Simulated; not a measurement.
Reaction (ligand exchange at the Si–Cl bond): `C[SiH](F)Cl` + `CCO` → `CCO[SiH](C)F` + HCl

Computed with an electronic-structure code on PBE0-D4/def2-TZVP structures; ΔE is electronic, products minus reactants. CCSD(T)/CBS is the MP2 limit (def2-TZVPP, def2-QZVPP) plus CCSD(T) − MP2 in def2-TZVPP, frozen cores. This one scheme is used for every species. DFT in def2-TZVPP. Each species was taken in one conformer, which may not be the lowest.

`C[SiH](F)Cl`:

Cartesian coordinates in Å:
```
C -0.936 0.242 0.297
Si 0.811 -0.148 -0.141
F 1.269 -1.468 0.626
Cl 0.974 -0.512 -2.147
H -1.028 0.414 1.372
H -1.270 1.139 -0.228
H -1.594 -0.585 0.019
H 1.774 0.918 0.203
```

`CCO`:

```xyz
9

C     0.790   -0.458    0.008
C    -0.284    0.606    0.087
O    -1.466    0.244   -0.597
H     1.705   -0.124    0.504
H     1.025   -0.690   -1.033
H     0.467   -1.381    0.499
H     0.060    1.526   -0.391
H    -0.499    0.849    1.137
H    -1.797   -0.572   -0.213
```

`CCO[SiH](C)F`:

Z-matrix (Å, degrees):
```
C
C 1 1.508
H 1 1.093 2 110.3
H 1 1.092 2 110.5 3 120.0
H 1 1.092 2 110.6 3 -120.1
O 2 1.417 1 109.2 3 -179.8
H 2 1.096 1 110.3 3 -59.3
H 2 1.098 1 110.2 3 59.3
Si 6 1.628 2 126.1 1 -176.5
C 9 1.852 6 113.2 2 53.5
F 9 1.603 6 109.5 2 -65.8
H 9 1.478 6 105.7 2 178.5
H 10 1.093 9 110.8 6 58.4
H 10 1.093 9 111.4 6 -62.3
H 10 1.093 9 110.3 6 178.1
```

HCl:

```xyz
2

Cl   -0.379   -0.306   -0.414
H     0.379    0.306    0.414
```

```tsv
level	ΔE (kJ/mol)
PBE0-D4	0.1
CCSD/def2-TZVPP	-11.4
CCSD(T)/def2-TZVPP	-10.8
CCSD/CBS(def2)	-8.0
```

Problem. What does CCSD(T)/CBS give? (Best estimate.)

Solution. The calculation gave: -7.5 kJ/mol. The listed levels differ from it by 7.6, -3.9, -3.3, -0.5 kJ/mol.

Largest T1 diagnostic among the species: 0.011.

The D4 term adds −4.8 kJ/mol with B3LYP and −3.2 kJ/mol with PBE0; it sums over pairs of atoms, weighted by their polarisabilities, and B3LYP, whose exchange is more repulsive, gets the larger term.

B3LYP here is the variant with VWN-RPA as its local correlation; programs differ in this.

CCSD(T)/CBS has its own doubt, a few kJ/mol and more with outer-core shells, so smaller differences from it don't rank the levels.

Wall-clock times of runs on species here (2 to 15 atoms): CCSD(T)/def2-QZVPP single point, 0.95 s on 2 threads; MP2/def2-QZVPP single point (3 runs), 4.4 to 17 s each on 2 threads, plus one NVIDIA H100 GPU for one of the runs; PBE0-D4/def2-TZVP relaxation (4 runs), 0.65 to 98 s each on 2 threads, plus one NVIDIA H100 GPU for one of the runs; PBE0-D4/def2-TZVP vibrational analysis (3 runs), 1.5 s to 1.7 min each on 2 threads. The processor was AMD EPYC 7R13 (where recorded). Some hosts and some GPUs were shared with other jobs. The program was a development build.
